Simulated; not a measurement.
Values are calculated unless marked as measured or tabulated.
Charge is removed step by step from the 6d down level of neutral darmstadtium, starting from [Rn] 5f14 6d(up 5, down 4) 7s1. Code: a radial shooting solver on a logarithmic mesh with Libxc functionals. Model: scalar-relativistic Kohn-Sham, LDA (Slater exchange, Perdew-Wang correlation), spin-polarised, spherical densities, point nucleus; open shells are filled with parallel spins first (spin-orbit coupling, left out, can overturn this in heavy ions).

removed (e),E - E(0) (eV),eigenvalue (eV),E minus straight line (eV)
0,0.000,-5.480,0.000
0.125,0.751,-6.540,-0.489
0.25,1.637,-7.626,-0.844
0.375,2.659,-8.735,-1.062
0.5,3.821,-9.866,-1.140
0.625,5.126,-11.018,-1.075
0.75,6.576,-12.191,-0.866
0.875,8.174,-13.384,-0.508
1,9.923,-14.595,0.000

Removing the whole electron costs 9.923 eV by Delta-SCF, against 5.480 eV from minus the eigenvalue at the starting occupation. Slater's transition state (half an electron removed) gives 9.866 eV. Integrating minus the eigenvalue over the occupation (Janak's theorem) gives 9.923 eV. In this scalar-relativistic scheme the density is built from large components alone, so the theorem holds only approximately. The mean slope of the eigenvalue, de/dn, is 9.11 eV per electron.

Run times: 9 timed runs behind this needed 0.39 to 0.4 s of wall time each (median 0.4 s), on one thread (processor not recorded).
